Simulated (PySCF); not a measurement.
# Electron correlation in Re²⁺ (rhenium, charge +2)

[Xe] 4f14 5d4 6p1, one real determinant (an excited configuration). All numbers are calculated (PySCF 2.14, scalar relativity through the core potential, in def2-TZVPPD with the def2 core potential (60 electrons) (6s5p3d2f1g, 59 functions)). Frozen: 5s2 5p6; 5 electrons correlated.

| level | correlation energy (mhartree) |
| --- | --- |
| CCSD | -50.45 |
| (T) | -0.93 |
| CCSD(T) | -51.38 |

Diagnostics: T1 = 0.0061, D1 = 0.0183, largest double amplitude 0.086.

Is a single reference adequate?

Mostly. T1 lies below 0.03, but a double amplitude of this size points to a near-degeneracy that CCSD handles and MP2 describes poorly.

The reference is one real determinant that mixes LS terms of this configuration.
